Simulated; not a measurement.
Two isomers of CH7GaSSi: A = `[CH3][Ga]([SiH3])[SH]`, B = `C[SiH2][S][GaH2]`.

Computed with an electronic-structure code on PBE0-D4/def2-TZVP structures; ΔE is electronic, products minus reactants. CCSD(T)/CBS is the MP2 limit (def2-TZVPP, def2-QZVPP) plus CCSD(T) − MP2 in def2-TZVPP, frozen cores. Functionals use def2-TZVPP. B3LYP here is the variant with VWN-RPA as its local correlation; programs differ in this. For Ga outer-core shells are correlated without core-valence functions, which leaves a few kJ/mol of doubt a bond. Scalar relativity is left out up to krypton. One conformer a species, not always the lowest.

A:

Z-matrix (Å, degrees):
```
C
Ga 1 1.967
H 1 1.094 2 109.2
H 1 1.092 2 110.7 3 -118.3
H 1 1.091 2 111.7 3 120.0
Si 2 2.409 1 127.6 3 74.5
S 2 2.214 1 118.1 3 -104.6
H 6 1.490 2 110.4 1 -58.8
H 6 1.487 2 112.0 1 -179.5
H 6 1.490 2 110.4 1 59.8
H 7 1.344 2 95.5 1 -0.7
```

B:

```xyz
11

C     0.9963   -0.5047    1.2441
Si    0.3870   -1.0265   -0.4395
S    -1.6976   -0.6003   -0.7083
Ga   -1.6001    1.5897   -0.8821
H     0.4034   -0.9759    2.0306
H     2.0421   -0.7956    1.3767
H     0.9274    0.5791    1.3621
H     1.1821   -0.3548   -1.5019
H     0.5178   -2.4975   -0.6076
H    -2.9628    2.3162   -1.0972
H    -0.1956    2.2702   -0.7767
```

Which is lower in electronic energy at CCSD(T)/CBS, and by how much? (Estimate.)

The calculation gave: B, by 11.0 kcal/mol.

Give E(B) − E(A) in kcal/mol with ωB97M-V, HF/def2-TZVPP, CCSD/def2-TZVPP, PBE-D4, B3LYP-D4, CCSD(T)/def2-TZVPP, B2PLYP. (Estimate.)

Computed: ωB97M-V -12.7, HF/def2-TZVPP -13.5, CCSD/def2-TZVPP -10.3, PBE-D4 -9.5, B3LYP-D4 -10.9, CCSD(T)/def2-TZVPP -10.3, B2PLYP -10.7. None reverses the order clearly.

Largest T1 diagnostic: 0.013.

In def2-TZVPP, CCSD(T) changes the Hartree–Fock value by +3.3 kcal/mol (the triples alone add +0.1 kcal/mol) and MP2 changes it by +1.4 kcal/mol. From PBE to PBE0 (25 % exact exchange), in def2-TZVPP and without D4, E(B) − E(A) moves by −1.5 kcal/mol.

Wall times of runs on species here (11 atoms): PBE-D4/def2-TZVPP single point (2 runs), 2.8 to 4 s each on 2 to 4 threads; MP2/def2-QZVPP single point (2 runs), 8 to 20 s each on 2 to 4 threads, plus one NVIDIA H100 GPU for one of the runs; wB97M-V/def2-TZVPP single point (2 runs), 12 to 19 s each on 2 to 4 threads; CCSD(T)/def2-TZVPP single point (2 runs), 6 s to 2.3 min each on 2 to 4 threads, plus one NVIDIA H100 GPU for one of the runs. They ran on AMD EPYC 7R13 or Arm Neoverse V2. The hosts and some GPUs were shared with other jobs. The program was a development build.
